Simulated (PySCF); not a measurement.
Compound: C₄H₇F₂O₂Si (doublet state).
Geometry (GFN2-xTB, Å), atoms numbered from 1 in this order:
```
atom  x, y, z in Å
C1    -1.1696   -1.0671   -0.2744
C2    -0.3810   -0.4070    0.8496
O3    -1.1960    0.5330    1.5020
Si4   -0.9743    2.0523    0.9155
O5     0.4332    1.6987    0.1067
C6     0.8540    0.3972    0.3633
C7     1.5252   -0.1594   -0.8872
F8     1.7861   -1.4836   -0.7470
F9     2.7231    0.4345   -1.0771
H10   -0.6156   -1.8947   -0.7069
H11   -2.1019   -1.4460    0.1375
H12   -1.4076   -0.3369   -1.0453
H13   -0.0781   -1.1577    1.5864
H14   -1.9467    2.4419   -0.0957
H15    1.6107    0.4167    1.1611
H16    0.9308   -0.0131   -1.7998
```

The hyperfine couplings belong to this conformer and change with its torsions.

The species is `O1[C@H](C(F)F)[C@H](C)O[SiH]1` [radical].

Theory: PySCF 2.14.0, UKS B3LYP, pcH-1 on C F H O Si, non-relativistic, mean-field spin-orbit, GIAO. Geometry: GFN2-xTB, one conformer, isolated molecule. A GFN2-xTB geometry isn't a minimum of the functional, and hyperfine couplings can be far from their values at a DFT geometry, by a factor of two or more for some ions and for spin on atoms past the first row. No stability test was run, so a lower SCF solution isn't excluded.

**Question.** Where do the isotropic ENDOR lines of C7, C2, C6, F8, H14, H15, H13, H10/H11/H12 and Si4 fall at 3337.3 mT, to first order?

**Answer.** For S = 1/2 in fast tumbling each set of equivalent nuclei gives two lines, ν± = |νn ± a/2| to first order, with νn = g_N μN B/h and μN/h = 7.62259 MHz/T.

```tsv
nuclei	isotope	g_N	νn (MHz)	a_iso (MHz)	lower line (MHz)	upper line (MHz)
C7	13C	1.4048	35.74	5.81	32.83	38.64
C2	13C	1.4048	35.74	4.48	33.50	37.98
C6	13C	1.4048	35.74	1.53	34.97	36.50
F8	19F	5.2577	133.75	4.62	131.44	136.06
H14	1H	5.5857	142.09	289.25	2.53	286.72
H15	1H	5.5857	142.09	3.41	140.39	143.80
H13	1H	5.5857	142.09	-1.68	141.26	142.93
H10/H11/H12	1H	5.5857	142.09	1.06	141.57	142.62
Si4	29Si	-1.1106	28.25	-756.09	349.79	406.29
```

The rows for 13C and 29Si, of low natural abundance, apply to labelled samples.

**Question.** Which pairs are centred on the nuclear Larmor frequency, and which on half the coupling?

**Answer.** Centred on νn, since |a| < 2νn: C7, C2, C6, F8, H15, H13 and H10/H11/H12. Centred on |a|/2 and split by 2νn: H14 and Si4.

**Question.** At what field would the lower line of C7 fall to zero frequency?

**Answer.** Where νn = |a|/2, that is B = 2.90 MHz/(1.4048 × 7.62259 MHz/T) = 271 mT, as far as first order holds there.

Class means assume fast exchange of nuclei equivalent by connectivity; if that motion is slow, each nucleus keeps its own coupling.

The Mulliken spin populations are largest on Si4 (+0.75) and H14 (+0.14). No atom but Si4 exceeds +0.15. The angles at Si4 add up to 315.7°, so it is pyramidal.

On one thread of an AMD EPYC 7R43, no GPU, shared host with 256 logical CPUs at a one-minute load of 36, this took 87 s (grids of density and orbitals included) and 1.1 GiB of memory at its peak.
